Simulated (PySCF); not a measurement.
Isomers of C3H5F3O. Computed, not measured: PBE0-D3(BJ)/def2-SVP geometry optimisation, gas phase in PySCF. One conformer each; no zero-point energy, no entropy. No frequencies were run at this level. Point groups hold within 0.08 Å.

Question: Rank from lowest to highest electronic energy at this level (kcal/mol).
A. `[CH3:1][O:2][CH2:3][C:4]([F:5])([F:6])[F:7]` with C1–O2–C3–C4 -76°
B. `[CH3:1][CH2:2][O:3][C:4]([F:5])([F:6])[F:7]` with C1–C2–O3–C4 -178°
C. `[OH:1][CH2:2][CH2:3][C:4]([F:5])([F:6])[F:7]` with H–O1–C2–C3 -68°, O1–C2–C3–C4 -179°
D. `[CH3:1][C@H:2]([OH:3])[C:4]([F:5])([F:6])[F:7]` with C1–C2–O3–H 179°

Answer: B (0.0), D (2.4), C (5.5), A (16.5).

Neighbours under 2.5 kcal/mol apart (CCOC(F)(F)F and C[C@H](O)C(F)(F)F) can change places with a better method, another conformer or zero-point energy.

| SMILES | E (Eh) | E rel (kcal/mol) | dipole (D) | point group | A, B, C (MHz) |
| --- | --- | --- | --- | --- | --- |
| CCOC(F)(F)F | -491.23548 | 0.0 | 2.56 | near Cs | 5057, 1650, 1618 |
| C[C@H](O)C(F)(F)F | -491.23160 | 2.4 | 1.51 | C1 | 3545, 2429, 1988 |
| OCCC(F)(F)F | -491.22666 | 5.5 | 1.91 | – | 5054, 1461, 1443 |
| COCC(F)(F)F | -491.20911 | 16.5 | 1.88 | C1 | 4604, 1867, 1788 |

Question: How do the relative energies change in single points at PBE0/pcSseg-1 (no added dispersion term) on the same geometries?

Answer: 
| SMILES | PBE0-D3(BJ)/def2-SVP (kcal/mol) | PBE0/pcSseg-1 (kcal/mol) | shift |
| --- | --- | --- | --- |
| CCOC(F)(F)F | 0.0 | 0.0 | 0.0 |
| C[C@H](O)C(F)(F)F | 2.4 | 2.0 | -0.4 |
| OCCC(F)(F)F | 5.5 | 4.8 | -0.7 |
| COCC(F)(F)F | 16.5 | 15.7 | -0.8 |

Each column counts from its own lowest isomer. The order is unchanged; the largest shift is 0.8 kcal/mol.

Wall-clock times with 12 atoms in the input: PBE0/pcSseg-1 NMR shielding (3 runs), 9.5 to 24 s each; PBE0-D3(BJ)/def2-SVP geometry optimisation (4 runs), 26 to 54 s each. They ran on one thread of Intel Xeon Platinum 8488C (where recorded). The times give a sense of scale, and aren't a controlled comparison. Some hosts were shared with other jobs, which can slow a run.
